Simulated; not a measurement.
Family: 14-atom H-ended SiGe nanodots. Gas-phase values, no solvent. Each species was relaxed from one start; no search for lower structures was made at this level. All members: neutral, multiplicity 1. Level: PBE0-D3(BJ)/def2-SVP // PBE-D3(BJ)/def2-SVP.  The sites of the replaced atoms aren't shown; other arrangements give other values. The removal energy is E(N − 1 electrons) − E(N electrons) at the parent's geometry; ε(HOMO) is measured against the vacuum level.

```tsv
species	−ε(HOMO) (eV)	vertical ionisation energy (Delta-SCF) (eV)
Si4Ge10H20 nanodot, form with Ge on one chosen set of sites	7.12	8.25
Si6Ge8H20 nanodot, form with Ge on one chosen set of sites	7.17	8.30
Si8Ge6H20 nanodot, form with Ge on one chosen set of sites	7.21	8.34
Si10Ge4H20 nanodot, form with Ge on one chosen set of sites	7.25	8.40
Si12Ge2H20 nanodot, form with Ge on one chosen set of sites	7.28	8.43
Si14H20 nanodot	7.34	withheld
```

Task: Fit vertical ionisation energy (Delta-SCF) = a + b·x to the 5 complete rows by least squares, with x = −ε(HOMO) in eV. Give a, b and the rms residual, and predict the withheld value.

Result: Means of the 5 rows: x̄ = 7.206, ȳ = 8.344 eV. Σ(x − x̄)² = 0.01612 and Σ(x − x̄)(y − ȳ) = 0.01848, so b = 1.146 and a = ȳ − b·x̄ = 0.086 eV. The rms residual is 0.005 eV. At x = 7.34 the line gives 8.50 eV, outside the range of the fitted rows. The run for Si14H20 nanodot gave 8.49 eV, so the line is off by 0.01 eV, within twice the rms residual.

Codes: unnamed code.
